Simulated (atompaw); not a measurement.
Cutoff test, Ti, PAW (atompaw)

```
Element                 : titanium
Generator               : atompaw 4.2.0.5
Type                    : PAW
Functional              : PBE
Relativity              : scalar-relativistic
Frozen core             : [Ne] 3s2
Valence charge          : 10
Reference configuration : 3p6 3d2 4s1 4p0 (charge +1)
Partial waves           : 4s (bound): rc 2.50 bohr; 4s channel at 0.25 Ry: rc 2.40 bohr; 3p (bound): rc 1.80 bohr; 4p (bound, empty): rc 1.75 bohr; 3d (bound): rc 2.50 bohr; 3d channel at -0.45 Ry: rc 2.50 bohr
Local potential         : troulliermartins scheme with l = 3 at 0.5 Ry, radius 2.40 bohr
Core correction         : smooth core density matched at 2.05 bohr
Augmentation charge     : sinc compensation charge, radius 1.90 bohr; PAW radius 2.50 bohr; waves and projectors: custom polynom vanderbiltortho
```

The pseudo-atom Hamiltonian at the reference potential is diagonalised in spherical Bessel functions j_l(qr) that vanish at 20 bohr, with q² up to the cutoff. All-electron valence levels (Ry): 4s -0.7608, 3p -3.3921, 4p -0.4855, 3d -0.8355.

Q: How do the lowest levels (Ry) of each channel move with the cutoff, and are there ghosts?

A:

| cutoff (Ry) | s #1 | s #2 | s #3 | p #1 | p #2 | p #3 | d #1 | f #1 | Σ f·Δε (mRy) |
| --- | --- | --- | --- | --- | --- | --- | --- | --- | --- |
| 8 | -1.2895 | -0.7603 | -0.2265 | -2.5059 | -0.4007 | -0.1293 | -0.7141 | -0.0648 | 5560.7 |
| 12 | -1.6524 | -0.7606 | -0.2266 | -3.1388 | -0.4578 | -0.1450 | -0.8294 | -0.0648 | 1532.4 |
| 21 | -1.8042 | -0.7608 | -0.2267 | -3.3880 | -0.4849 | -0.1521 | -0.8349 | -0.0648 | 25.9 |
| 30 | -1.8066 | -0.7608 | -0.2267 | -3.3908 | -0.4854 | -0.1523 | -0.8355 | -0.0648 | 8.0 |
| 45 | -1.8075 | -0.7608 | -0.2267 | -3.3920 | -0.4855 | -0.1523 | -0.8355 | -0.0648 | 0.6 |
| 55 | -1.8075 | -0.7608 | -0.2267 | -3.3920 | -0.4855 | -0.1523 | -0.8355 | -0.0648 | 0.5 |
| 400 | -1.8075 | -0.7608 | -0.2267 | -3.3921 | -0.4855 | -0.1523 | -0.8355 | -0.0648 | 0.0 |

Result: ghost state, extra bound levels that the all-electron valence spectrum of the same l lacks: s at -24.6 eV (a true bound ghost makes a file unfit for plane-wave use); 10 mRy is reached at 25 Ry and 1 mRy at 45 Ry.

The atompaw run behind this needed 4.3 s on one thread (processor not recorded).
